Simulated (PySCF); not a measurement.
Structure from NMR data

The spectra below were simulated for a compound C2H12N2OSi3.

1H NMR (400 MHz, computed): δ 4.96 (s, 1H), 4.79 (s, 6H), 2.63 (s, 3H), 1.10 (br s, 2H).

13C{1H} NMR (computed): δ 251.5 (C), 38.4 (CH3).

PySCF calculation with structure optimised with GFN2-xTB and shielding tensors at PBE0/pcSseg-1 (GIAO); gas phase, non-relativistic, one computed conformer, equivalent nuclei averaged.

References, each an isolated molecule treated in the same way: TMS for 1H (σ = 31.72 ppm) and 13C (σ = 186.93 ppm).

Q: Which candidate is it?
A. CC(=O)[Si@H](N)N([SiH3])[SiH3]
B. CN[Si@H]1N[SiH2]C[SiH2]O1
C. CN([SiH3])C(=O)[Si@H](N)[SiH3]
D. CN(C=O)[SiH2]N([SiH3])[SiH3]
E. CN1C[Si@](N)(O[SiH3])[SiH2]1

A: A. 

1. The formula gives 1 degree of unsaturation (no ring in the answer).
2. 2 carbon signals for 2 carbons: no two carbons are equivalent.
3. Carbon types of the structure: 1 × C, 1 × CH3, leaving 9 H on heteroatoms.
4. δC 251.5: carbonyl carbon.
5. δC 38.4: methyl carbon α to a carbonyl; the adjacent C=O deshields it moderately.
6. δH 4.79: hydrogen on a silicon bonded to N.
7. δH 2.63: hydrogen on a methyl carbon α to a carbonyl; α to C=O.
8. δH 1.10: hydrogen on a nitrogen bonded to Si; exchangeable; this is the value without hydrogen bonding to other molecules.

The others: CN[Si@H]1N[SiH2]C[SiH2]O1 would give 8 signals for carbon-bound and other non-exchanging H, not 3; CN(C=O)[SiH2]N([SiH3])[SiH3] would give 4 signals for carbon-bound and other non-exchanging H, not 3; CN([SiH3])C(=O)[Si@H](N)[SiH3] would give 4 signals for carbon-bound and other non-exchanging H, not 3; CN1C[Si@](N)(O[SiH3])[SiH2]1 would give 6 signals for carbon-bound and other non-exchanging H, not 3.

OH/NH shifts are gas-phase values; hydrogen bonding in solution moves them, usually downfield. Shifts are as computed. Against solution values, carbons near 30 ppm lie about +3 ppm off and those near 130 ppm about +5 ppm. Of 1211 compounds with measured shifts, 218 miss one by over three times the rms of a fit or turn the order of signals round; such compounds aren't used in these exercises. Multiplicities follow the n + 1 count of equivalent neighbours, as no J values were calculated; m marks all less simple cases, F and P coupling included.

Time and hardware: 5 timed runs behind this (PBE0/pcSseg-1 NMR shielding; inputs of 20 atoms) took 57 s to 2.6 min of wall time each (median 73 s), on one thread of various Arm Neoverse and Intel Xeon processors. The hosts were shared with other jobs.
